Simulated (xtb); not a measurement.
Someone meant to run GFN2-xTB with ALPB(water) in xtb on HCl₃OZr, singlet, at a GFN2-xTB geometry (such geometries of metal compounds can be far from the true shape).

xtb was given this input:
```
$ xtb mol.xyz --gfn 2 --chrg 0 --uhf 0 --alpb cchl3 --json

# file mol.xyz
6

Zr    -0.29398494     0.17052929     0.00525690
Cl     1.51291317     1.30248898    -0.75278604
Cl     0.45302542    -0.60938138     1.99386382
Cl    -0.23601061    -1.69657192    -1.27201154
O     -1.86883281     1.08403764     0.03341759
H     -2.69871585     1.56542069     0.04825717
```

The log (banner, timings and long lists left out):

```
   ID    Z sym.   atoms
    1   40 Zr     1
    2   17 Cl     2-4
    3    8 O      5
    4    1 H      6

           -------------------------------------------------
          |                Calculation Setup                |
           -------------------------------------------------

########################################################################
[ERROR] Program stopped due to fatal error
-2- Could not setup defaults
-1- solv_model_loadInternalParam: solvent: 'cchl3' is not parametrized
########################################################################
```

Problem. Why isn't this the intended calculation, and what should change?

Solution. The solvent name `cchl3` is not in the ALPB list (it looks like a misspelt `chcl3`, chloroform, which is not the intended solvent either). The program stops before any SCF cycle: `-1- solv_model_loadInternalParam: solvent: 'cchl3' is not parametrized`. Mend: give the intended solvent by its name in the ALPB list, here `water`.
```diff
-$ xtb mol.xyz --gfn 2 --chrg 0 --uhf 0 --alpb cchl3 --json
+$ xtb mol.xyz --gfn 2 --chrg 0 --uhf 0 --alpb water --json
```
The mended run converges to -20.09530 Eh.
